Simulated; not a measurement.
The numbers below are computed, except where a source is named.
Species: Sc2+. Configuration: [Ar] 3d1.

Code: a radial shooting solver on a logarithmic mesh with Libxc functionals. Model: scalar-relativistic Kohn-Sham, exchange-only PBE, spin-unpolarised, spherical densities, point nucleus.

Energy parts (hartree):
| part | energy |
|---|---|
| total | -762.54391 |
| kinetic | 769.06901 |
| electron-nucleus | -1802.21647 |
| Hartree | 308.34497 |
| exchange | -37.74142 |

Orbitals (lengths in bohr, moments of r in powers of bohr; r(max) is where P^2 peaks):
orbital  occ.  eigenvalue (hartree)   r(max)
1s          2             -162.1670  0.04780
2s          2             -17.95676   0.2836
2p          6             -14.79845   0.2322
3s          2              -2.54355   0.9261
3p          6              -1.75717   0.9670
3d          1              -0.62513    1.081

The highest occupied level is 3d at -17.011 eV. The density falls to 0.001 e/bohr^3 at r = 3.15 bohr.

Timing: the calculation behind this took 0.06 s (wall time) on one thread (processor not recorded).
